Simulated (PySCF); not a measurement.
Job file and geometry (Å, from GFN2-xTB) of an NMR shielding run on SMILES Br[SiH2][Se]CC1CC1, C$_{4}$H$_{9}$BrSeSi, PySCF, GIAO PBE0/pcSseg-1 NMR shielding, non-relativistic, gas phase; density fitting, a coarse starting grid and PySCF grid level 2 are the driver's defaults:

```
$ OMP_NUM_THREADS=1 python probes_run.py task.json out

{"job": {"kind": "nmr", "xc": "PBE0", "basis": "pcSseg-1"}, "charge": 0, "multiplicity": 1}
Br     2.688676     1.782100     1.443323
Si     2.784679    -0.233062     0.508822
Se     1.531307    -0.297955    -1.374511
C     -0.039465     0.766345    -0.759299
C     -0.727473     0.161610     0.424089
C     -2.229099     0.153069     0.470964
C     -1.481311    -1.125157     0.262941
H      2.299765    -1.124063     1.553988
H      4.171197    -0.442241     0.138991
H     -0.693526     0.791547    -1.631243
H      0.323874     1.775027    -0.550422
H     -0.214523     0.319953     1.366125
H     -2.765132     0.574189    -0.365678
H     -2.706342     0.323887     1.423611
H     -1.451269    -1.845909     1.065821
H     -1.498957    -1.570394    -0.721448
```

Problem. Write the output of this run.

Solution. 
```
coarse grid: 64048 points
cycle   1  E = -5421.5792633216  dE = -1.441e+00  |g| = 9.790e-01  |ddm| = 3.866e+00
cycle   2  E = -5421.5837501863  dE = -4.487e-03  |g| = 5.685e-01  |ddm| = 7.363e-01
cycle   3  E = -5421.6188354267  dE = -3.509e-02  |g| = 1.842e-01  |ddm| = 5.711e-01
cycle   4  E = -5421.6272354192  dE = -8.400e-03  |g| = 4.556e-02  |ddm| = 2.296e-01
cycle   5  E = -5421.6276786008  dE = -4.432e-04  |g| = 1.125e-02  |ddm| = 5.194e-02
cycle   6  E = -5421.6277098675  dE = -3.127e-05  |g| = 1.969e-03  |ddm| = 1.179e-02
cycle   7  E = -5421.6277105936  dE = -7.260e-07  |g| = 6.434e-04  |ddm| = 2.551e-03
final grid: 131256 points
cycle   8  E = -5421.6276895715  dE = -5.151e-08  |g| = 8.193e-04  |ddm| = 2.793e-03
cycle   9  E = -5421.6276894843  dE =  8.715e-08  |g| = 1.060e-03  |ddm| = 1.825e-03
cycle  10  E = -5421.6276896877  dE = -2.034e-07  |g| = 1.033e-04  |ddm| = 1.008e-03
cycle  11  E = -5421.6276896901  dE = -2.357e-09  |g| = 1.386e-05  |ddm| = 1.097e-04
cycle  12  E = -5421.6276896901  dE = -3.274e-11  |g| = 4.452e-06  |ddm| = 2.234e-05
converged SCF energy = -5421.6276896901

GIAO shielding tensors (ppm)
atom      isotropic    diamagn.    paramagn.     s11        s22        s33       span
  0 Br    2726.299    3126.007    -399.708   2506.841   2790.003   2882.052    375.211
  1 Si     349.169     877.179    -528.010    264.189    384.729    398.590    134.401
  2 Se    1845.305    3001.737   -1156.432   1581.921   1727.013   2226.979    645.058
  3 C      144.952     246.667    -101.715    117.455    147.753    169.647     52.192
  4 C      171.115     249.236     -78.121    137.779    162.996    212.570     74.791
  5 C      172.052     254.651     -82.599    143.753    171.894    200.508     56.755
  6 C      177.724     251.575     -73.851    145.731    177.117    210.324     64.594
  7 H       25.432      28.521      -3.088     20.101     24.527     31.669     11.568
  8 H       25.793      26.582      -0.789     20.287     24.121     32.971     12.684
  9 H       29.995      31.479      -1.484     22.728     30.360     36.897     14.169
 10 H       27.747      30.679      -2.932     22.556     27.536     33.149     10.593
 11 H       30.463      32.986      -2.522     21.637     31.653     38.100     16.462
 12 H       31.270      31.575      -0.305     25.465     28.979     39.366     13.901
 13 H       30.866      30.664       0.202     24.870     26.370     41.358     16.489
 14 H       30.984      30.996      -0.012     25.705     26.477     40.771     15.066
 15 H       31.344      31.613      -0.269     26.151     29.280     38.602     12.452
```

Relativistic effects, spin–orbit coupling among them, are left out; they matter for Br, Se and for the light atoms bonded to it.

Size and cost of the density-fitted run: 219 basis functions, 92 s wall time on 1 thread of an Arm Neoverse N1, shared host; peak memory 0.96 GiB.
